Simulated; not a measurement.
A set of 12 reactions (group exchange), with CCSD(T)/CBS values in kJ/mol:

```json
{"reaction": "`CC[SiH2]PO` + `[SiH3][GaH2]` → `OP[SiH2][GaH2]` + `CC[SiH3]`", "ΔE": "-36.1"}
{"reaction": "`CC[SeH]` + `C1=NCO1` → `[SeH]C1=NCO1` + `CC`", "ΔE": "-9.3"}
{"reaction": "`N[SiH](F)CCl` + `C=C[SiH3]` → `C=C([SiH3])CCl` + `N[SiH2]F`", "ΔE": "23.9"}
{"reaction": "`CC[CH2][AlH][F]` + `N=CCl` → `N=[C](Cl)[AlH][F]` + `CCC`", "ΔE": "-28.2"}
{"reaction": "`Br[SiH](Br)Br` + SiH₄ → `[SiH3][SiH](Br)Br` + HBr", "ΔE": "86.8"}
{"reaction": "`N=C([SiH3])BO` + `CNN` → `NN[SiH3]` + `CC(=N)BO`", "ΔE": "-94.0"}
{"reaction": "`BNC(C)=O` + `C=[N][AlH][SiH3]` → `B/C=[N]\\[AlH][SiH3]` + `CC(N)=O`", "ΔE": "82.8"}
{"reaction": "`CO[C](=N)[SnH3]` + `CCCS` → `SC[CH2][SnH3]` + `COC(C)=N`", "ΔE": "-35.6"}
{"reaction": "`C=CCCCCCCCCCC` + `CCCC` → `C=CCCCCCCCC` + `CCCCCC`", "ΔE": "12.6"}
{"reaction": "`C#C[Se]BF` + CH₄ → `C#C[Se]C` + `BF`", "ΔE": "114.9"}
{"reaction": "`C=C[Si](F)(F)[SiH3]` + BH₃ → `B[Si](F)(F)[SiH3]` + `C=C`", "ΔE": "36.3"}
{"reaction": "`C=C=C(S)O[SiH3]` + CH₄ → `C=C=C(C)S` + `O[SiH3]`", "ΔE": "-45.4"}
```

Gas-phase electronic energies from the program, PBE0-D4/def2-TZVP geometries. CCSD(T)/CBS is the MP2 limit (def2-TZVPP, def2-QZVPP) plus CCSD(T) − MP2 in def2-TZVPP, frozen cores. This one scheme is used for every species. Functionals use def2-TZVPP. B3LYP here is the variant with VWN-RPA as its local correlation; programs differ in this. Elements past krypton have def2 core potentials. For Br, Ga, Se, Sn outer-core shells are correlated without core-valence functions, which leaves a few kJ/mol of doubt a bond. Scalar relativity is left out up to krypton. Each species was taken in one conformer, which may not be the lowest. Close contacts that the SMILES don't draw, and that count in the energies: Ga···O 2.19 Å in `OP[SiH2][GaH2]`; N···B 1.76 Å in `B/C=[N]\[AlH][SiH3]`.

Problem. Give the mean, mean absolute and largest difference (level minus CCSD(T)/CBS, kJ/mol) for: PBE-D4, r2SCAN-D4, PBE0-D4, B3LYP-D4, ωB97M-V, B2PLYP, PBE, r2SCAN, PBE0, B3LYP, HF/def2-TZVPP, SCS-MP2/def2-TZVPP, CCSD/def2-TZVPP, HF/def2-QZVPP. (Estimate.)

Solution. The program gave:
```json
{"level": "PBE-D4", "mean": "-1.7", "mean absolute": "7.3", "largest": "-18.8"}
{"level": "r2SCAN-D4", "mean": "-0.7", "mean absolute": "4.6", "largest": "-11.6"}
{"level": "PBE0-D4", "mean": "-1.3", "mean absolute": "4.4", "largest": "-12.7"}
{"level": "B3LYP-D4", "mean": "1.6", "mean absolute": "4.3", "largest": "13.9"}
{"level": "ωB97M-V", "mean": "0.8", "mean absolute": "2.2", "largest": "5.0"}
{"level": "B2PLYP", "mean": "1.0", "mean absolute": "2.8", "largest": "11.0"}
{"level": "PBE", "mean": "-1.7", "mean absolute": "7.0", "largest": "-16.1"}
{"level": "r2SCAN", "mean": "-0.8", "mean absolute": "4.5", "largest": "-11.1"}
{"level": "PBE0", "mean": "-1.4", "mean absolute": "4.3", "largest": "-10.4"}
{"level": "B3LYP", "mean": "1.7", "mean absolute": "5.1", "largest": "18.4"}
{"level": "HF/def2-TZVPP", "mean": "5.6", "mean absolute": "9.7", "largest": "57.9"}
{"level": "SCS-MP2/def2-TZVPP", "mean": "0.3", "mean absolute": "3.3", "largest": "6.7"}
{"level": "CCSD/def2-TZVPP", "mean": "0.6", "mean absolute": "1.8", "largest": "11.9"}
{"level": "HF/def2-QZVPP", "mean": "5.7", "mean absolute": "10.1", "largest": "57.6"}
```

The largest T1 diagnostic in the set is 0.016, for `B/C=[N]\[AlH][SiH3]` (customary mark 0.02).

CCSD(T)/CBS is a level of theory with its own doubt, and the functionals carry their triple-zeta basis error, so these figures describe this set and don't rank the functionals.

Wall-clock times of runs on species here (2 to 36 atoms): PBE-D4/def2-TZVPP single point (47 runs), 0.3 to 11 s each on 2 to 11 threads, plus one NVIDIA H100 GPU for 4 of the runs; r2SCAN-D4/def2-TZVPP single point (47 runs), 0.6 to 14 s each on 2 to 11 threads, plus one NVIDIA H100 GPU for 4 of the runs; B97M-V/def2-TZVPP single point (30 runs), 1 to 15 s each on 2 to 11 threads, plus one NVIDIA H100 GPU for one of the runs; wB97M-V/def2-TZVPP single point (47 runs), 0.9 to 20 s each on 2 to 11 threads, plus one NVIDIA H100 GPU for 4 of the runs; PBE0-D4/def2-TZVP relaxation (47 runs), 0.85 s to 3.9 min each on 2 to 11 threads, plus one NVIDIA H100 GPU for 5 of the runs; CCSD(T)/def2-TZVPP single point (47 runs), 0.55 s to 11 min each on 2 to 11 threads, plus one NVIDIA H100 GPU for 6 of the runs. They ran on various AMD EPYC, Arm Neoverse and Intel Xeon processors (where recorded). Some hosts and some GPUs were shared with other jobs. The program was a development build.
